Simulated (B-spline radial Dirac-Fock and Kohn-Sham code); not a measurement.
Calculated with a radial atomic solver, using Dirac-Fock (average of configuration) total-energy differences with a finite nucleus, the Breit interaction including its frequency dependence, and self-energy and vacuum-polarisation corrections. Free neutral atoms.

**Question.** Order these X-ray lines by photon energy, lowest first.
A. Fr Lβ5
B. Bk Lβ3
C. Fm Lγ5
D. Tl Lγ4
E. No Lγ4
F. Np Lβ7

**Answer.** A (14969.1 eV), D (15276.3 eV), F (17266.1 eV), B (20281.5 eV), C (24682.5 eV), E (28934.0 eV).
